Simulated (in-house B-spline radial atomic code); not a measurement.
Lv⁺. Computed with a B-spline radial atomic code. Model: all-electron spherical atom, spin shells full or empty, radial basis limit, no spin-orbit coupling, Breit or QED, empty-state partial waves extrapolated as (l+1/2)^-4, RPA, G0W0 and static COHSEX of the highest shell as one setting changes (uncorrelated shells keep exact exchange).

Configuration taken from the isoelectronic series.

Without the two-electron picture change, core correlation of heavy ions comes too large.

Given: element Lv; charge 1; filled core Rn; hamiltonian one-electron scalar X2C; mean-field start r2SCAN; highest l of empty states 9; nuclear rms radius 6.1226 fm; highest mean-field shell 7p up.

Shell: 5f 7 7, 6d 5 5, 7s 1 1, 7p 3 0 (electrons up and down).

| lowest nl shells left uncorrelated | RPA correlation energy (hartree) | G0W0 level (eV) | G0W0 minus most complete (meV) | COHSEX level (eV) | linearised minus solved G0W0 (meV) |
| --- | --- | --- | --- | --- | --- |
| 0 | -11.246 | -17.167 | 0 | -18.779 | -26.7 |
| 1 | -10.734 | -17.167 | 0.1 | -18.779 | -26.7 |
| 2 | ? | ? | ? | ? | ? |
| 3 | -9.7367 | -17.167 | 0.2 | -18.779 | -26.7 |
| 4 | -9.5217 | -17.167 | 0.1 | -18.779 | -26.7 |
| 5 | -8.8472 | -17.168 | -0.8 | -18.781 | -26.7 |
| 6 | -7.6947 | -17.167 | 0.4 | -18.778 | -26.7 |
| 7 | -7.5014 | -17.167 | -0.4 | -18.78 | -26.7 |
| 8 | -6.9061 | -17.171 | -3.7 | -18.788 | -26.8 |
| 9 | -5.8353 | -17.167 | 0.2 | -18.782 | -26.7 |
| 10 | -4.2497 | -17.156 | 11 | -18.762 | -26.5 |
| 11 | -4.099 | -17.157 | 9.9 | -18.766 | -26.5 |
| 12 | ? | ? | ? | ? | ? |
| 13 | -2.7009 | -17.153 | 13.7 | -18.763 | -26.5 |
| 14 | -2.5142 | -17.174 | -7.3 | -18.801 | -26.8 |
| 15 | -1.0936 | -17.087 | 80.4 | -18.634 | -25.3 |
| 16 | -0.74971 | -17.072 | 95.3 | -18.613 | -25.2 |
| 17 | -0.11267 | -16.896 | 271.2 | -18.15 | -23.3 |
| 18 | -0.050422 | -16.872 | 295 | -17.997 | -23.1 |

(1) What follows for lowest nl shells left uncorrelated = 12?

(2) What follows for lowest nl shells left uncorrelated = 2?

Results:

(1) RPA correlation energy -3.6004 hartree; G0W0 level -17.165 eV; G0W0 minus most complete 2.1 meV; COHSEX level -18.785 eV; linearised minus solved G0W0 -26.7 meV.

(2) RPA correlation energy -10.464 hartree; G0W0 level -17.167 eV; G0W0 minus most complete 0.1 meV; COHSEX level -18.779 eV; linearised minus solved G0W0 -26.7 meV.

Timing: 19 timed runs behind this needed 2.4 to 24 s of wall time each (median 12 s), on one thread of Arm Neoverse N1. The hosts were shared, so the times are rough.
